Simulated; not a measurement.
The numbers below are computed, except where a source is named.
Ionisation ladder of lanthanum, from La6+ to La12+ (ions without a valid solution omitted). Each ion is in the ground configuration listed by NIST, and IE = E(next ion) - E(this ion). Level of theory: scalar-relativistic Kohn-Sham, SCAN, spin-unpolarised, spherical densities, finite nucleus; meta-GGA in the generalised Kohn-Sham scheme; Fermi nuclear charge, rms radius 4.855 fm (a radial shooting solver on a logarithmic mesh with Libxc functionals).

| species | configuration | IE, Delta-SCF (eV) | -e(HOMO) (eV) | HOMO | IE, NIST (eV) | kind | error (eV) |
|---|---|---|---|---|---|---|---|
| La6+ | [Kr] 4d10 5s2 5p3 | 89.978 | 83.296 | 5p | 88 | theory | +1.978 |
| La7+ | [Kr] 4d10 5s2 5p2 | 103.60 | 96.772 | 5p | 105 | theory | -1.4 |
| La10+ | [Kr] 4d10 5s1 | 168.02 | 160.67 | 5s | 168.8 | semi-emp. | -0.7 |
| La11+ | [Kr] 4d10 | 278.63 | 264.43 | 4d | 275 | theory | +3.6 |
| La12+ | [Kr] 4d9 | 307.69 | 293.15 | 4d | 303 | theory | +4.7 |

Reference values: NIST Atomic Spectra Database (exp. = measured, semi-emp. = semi-empirical, theory = theoretical value adopted there). The ionisation energy per charge of the ion left behind rises most, in proportion, at La11+ ([Kr] 4d10), from 15.275 to 23.219 eV. Spin polarisation and multiplet splitting are left out, so open shells lie too high by an amount that depends on their filling. Spin-orbit splitting is averaged out at the scalar-relativistic level.

Beside tabulated values, note that spin-unpolarised runs miss the spin-polarisation part of the exchange energy of open shells.

Run times: 7 timed runs behind this took 0.08 to 2.7 s of wall time each (median 0.09 s), on one thread (processor not recorded).
